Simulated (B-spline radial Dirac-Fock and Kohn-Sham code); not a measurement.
## The L3-M23M23 Auger spectrum of Rn²⁺

System: the Rn²⁺ ion, [Xe] 4f14 5d10 6s2 6p4.

Calculated with an atomic code on a B-spline grid, using multi-electron Dirac-Fock with separately optimised hole states, Breit and Lamb-shift corrections added in first order. The two-hole levels come from diagonalising the Coulomb interaction among the jj configurations; intensities are independent-particle Coulomb rates. Kinetic energies are from the vacuum level. The model has no electron correlation. Open outer shells are spectators and are not coupled to the holes.

```csv
kinetic energy (eV),J,leading jj holes (weight),leading LS term (weight),intensity (%)
6174.1,0,M2M2 (1.00),³P0 (0.65),0.0
6804.8,2,M2M3 (1.00),¹D2 (0.68),32.1
6816.4,1,M2M3 (1.00),³P1 (1.00),14.1
7413.5,0,M3M3 (1.00),¹S0 (0.65),12.7
7436.1,2,M3M3 (1.00),³P2 (0.68),41.0
```

The strongest line, by its leading LS label ³P2, lies at 7436.1 eV. The mean weight of the leading component is 1.00 in jj and 0.73 in LS coupling, so jj labels describe these levels better.
